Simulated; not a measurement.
Reaction (formal hydrolysis of a B–C bond): `OB(O)CF` + H₂O → `OB(O)O` + fluoromethane

Program: an electronic-structure code. Geometries: PBE0-D4/def2-TZVP. ΔE: electronic, gas phase. CCSD(T)/CBS adds triple-zeta CCSD(T) − MP2 to the extrapolated MP2 energy (def2 sets, frozen cores). This one scheme is used for every species. DFT in def2-TZVPP. B3LYP here is the variant with VWN-RPA as its local correlation; programs differ in this. One conformer a species, not always the lowest.

`OB(O)CF`:

```xyz
9

O     0.894   -0.419   -1.209
B     0.231    0.191   -0.193
O     0.369    1.502    0.167
C    -0.795   -0.644    0.671
F    -0.897   -1.966    0.272
H     1.505    0.132   -1.702
H     0.989    2.020   -0.351
H    -0.503   -0.626    1.728
H    -1.793   -0.191    0.618
```

H₂O:

Cartesian coordinates in Å:
```
O 0.093 0.182 -0.331
H 0.661 0.018 0.424
H -0.754 -0.201 -0.093
```

`OB(O)O`:

Cartesian coordinates in Å:
```
O -0.466 1.176 0.516
B 0.000 0.000 0.000
O 0.623 -0.013 -1.216
O -0.156 -1.163 0.700
H -0.298 1.919 -0.067
H 0.904 -0.895 -1.469
H -0.607 -1.024 1.536
```

`CF`:

```xyz
5

C     0.060   -0.001    0.009
F    -1.301    0.026   -0.191
H     0.564    0.034   -0.960
H     0.326   -0.922    0.533
H     0.350    0.864    0.609
```

| level | ΔE (kJ/mol) | difference from CCSD(T)/CBS |
| --- | --- | --- |
| PBE-D4 | -133.7 | 5.4 |
| PBE0-D4 | -139.2 | -0.1 |
| B3LYP-D4 | -142.7 | -3.6 |
| ωB97X-V | -141.2 | -2.1 |
| ωB97M-V | -141.3 | -2.2 |
| B2PLYP | -145.9 | -6.8 |
| PBE | -135.6 | 3.5 |
| B3LYP | -145.7 | -6.6 |
| HF/def2-TZVPP | -161.8 | -22.7 |
| SCS-MP2/def2-TZVPP | -146.4 | -7.3 |
| CCSD/def2-TZVPP | -145.1 | -6.0 |
| CCSD(T)/def2-TZVPP | -143.0 | -3.9 |
| HF/def2-QZVPP | -161.6 | -22.5 |
| MP2/def2-QZVPP | -142.0 | -2.9 |
| HF/CBS(def2) | -161.5 | -22.4 |
| MP2/CBS(def2) | -140.4 | -1.3 |
| CCSD(T)/CBS | -139.1 | 0 |

Largest T1 diagnostic among the species: 0.012.

The D4 term adds +3.0 kJ/mol with B3LYP and +1.7 kJ/mol with PBE0; it sums over pairs of atoms, weighted by their polarisabilities, and B3LYP, whose exchange is more repulsive, gets the larger term. In def2-TZVPP, CCSD(T) changes the Hartree–Fock value by +18.8 kJ/mol (the triples alone add +2.1 kJ/mol) and MP2 changes it by +17.5 kJ/mol. From PBE to PBE0 (25 % exact exchange), in def2-TZVPP and without D4, ΔE moves by −5.3 kJ/mol.

CCSD(T)/CBS has its own doubt, a few kJ/mol and more with outer-core shells, so smaller differences from it don't rank the levels.

Wall times of runs on species here (3 to 9 atoms): PBE0-D4/def2-TZVPP single point (4 runs), 0.2 to 3.3 s each; B3LYP-D4/def2-TZVPP single point (4 runs), 0.25 to 4.1 s each; wB97X-V/def2-TZVPP single point (4 runs), 0.5 to 9 s each; wB97M-V/def2-TZVPP single point (4 runs), 0.55 to 12 s each; PBE0-D4/def2-TZVP vibrational analysis (3 runs), 0.8 s to 2.3 min each; MP2/def2-QZVPP single point, 23 s. They ran on 2 threads of AMD EPYC 7R13 or Arm Neoverse V1 (where recorded). Some hosts were shared with other jobs. The program was a development build.
